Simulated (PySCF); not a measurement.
H2Be, charge -1, doublet, at the geometry of the source list (a state made from the parent by changing its charge; the spin is typed, not shown lowest) (in this run its highest filled SCF level lies above zero, so its values depend strongly on the basis, on diffuse functions most of all). Base run: DF-PBE0/6-311++G** (PySCF).

Here is a job for PySCF.
```python
from pyscf import gto, scf, dft
import numpy

mol = gto.M(
    atom='''
Be    0.00000000    0.00000000    0.00000000
H     0.53390000   -0.70850000    0.92260000
H    -0.53390000    0.70850000   -0.92260000
''',
    basis='6-311++g**',
    charge=-1,
    spin=1,
    verbose=4,
)
print('smallest overlap eigenvalue', numpy.linalg.eigvalsh(mol.intor('int1e_ovlp'))[0])

mf = dft.UKS(mol)
mf.xc = 'pbe0'
mf = mf.density_fit(auxbasis='def2-universal-jkfit')
mf.kernel()
mf.analyze()
```

Each row names what was changed in the base input (with any setting that the change needs).

```
change                                           ΔE vs base (µEh)  basis functions  orbitals kept  SCF cycles        outcome
-----------------------------------------------  ----------------  ---------------  -------------  ----------  -------------
base                                                          0.0               36             36          20      converged
cart = on                                                     839               37             37          12      converged
remove_linear_dep_ threshold = 1e-8                           0.0               36             36          20      converged
remove_linear_dep_ threshold = 1e-3                           0.0               36             36          20      converged
remove_linear_dep_ threshold = 1e-5                           0.0               36             36          20      converged
remove_linear_dep_ threshold = 1e-6                           0.0               36             36          20      converged
remove_linear_dep_ threshold = 1e-4                           0.0               36             36          20      converged
remove_linear_dep_ threshold = 1e-2                             -               36              -          50  not converged
uncontracted = on (with basis='unc-6-311++g**')             -1065               53             53          18      converged
```

Open shells are given as the SCF converged; they aren't shown to be the lowest states, and a large step between rows can be another state.
